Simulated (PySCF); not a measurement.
Screening by computed properties: pick the candidate that meets the target.

Each SMILES stands for a single optimised conformer of the isolated species, non-relativistic unless stated; the electronic structure was computed with PySCF and density fitting.

Dipoles, sizes and rotational constants follow the conformer. The torsions of the flexible species, by atom-mapped SMILES:
- `[CH2:1]=[C:2]([C:3]#[N:4])[CH2:5][SiH2:6][C:7](=[O:8])[O:9][CH3:10]`: C1–C2–C5–Si6 106°, C2–C5–Si6–C7 -174°, C5–Si6–C7–O8 14°, Si6–C7–O9–C10 -179°
- `[CH:1]#[C:2][C@H:3]([CH2:4][CH2:5][CH3:6])[NH:7][CH3:8]`: C2–C3–C4–C5 174°, C3–C4–C5–C6 178°, C2–C3–N7–C8 -67°

Question: Wanted: HOMO–LUMO gap below 5.1 eV (PBE0/pcSseg-1) and dipole moment above 2 D (PBE0/pcSseg-1), at GFN2-xTB geometries. Which candidate meets both?
A. `C=C(C#N)C[SiH2]C(=O)OC`
B. `CN[C@@H](CCC)C#C`
C. `Cc1cccc2c([SiH3])nnn12`
D. `Cc1c([SiH3])ccc2cnnn12`

Answer: D. Computed values:
| species | HOMO–LUMO gap | dipole moment |
| --- | --- | --- |
| Cc1c([SiH3])ccc2cnnn12 | 5.03 eV | 4.14 D |
| Cc1cccc2c([SiH3])nnn12 | 5.13 eV | 4.47 D |
| C=C(C#N)C[SiH2]C(=O)OC | 6.33 eV | 3.51 D |
| CN[C@@H](CCC)C#C | 7.75 eV | 0.53 D |

Time and hardware: 4 timed runs behind this (PBE0/pcSseg-1 NMR shielding; inputs of 19 to 21 atoms) needed 38 s to 3.1 min of wall time each, on one thread of Arm Neoverse V2 (where recorded). Some hosts were shared with other jobs, which can slow a run.
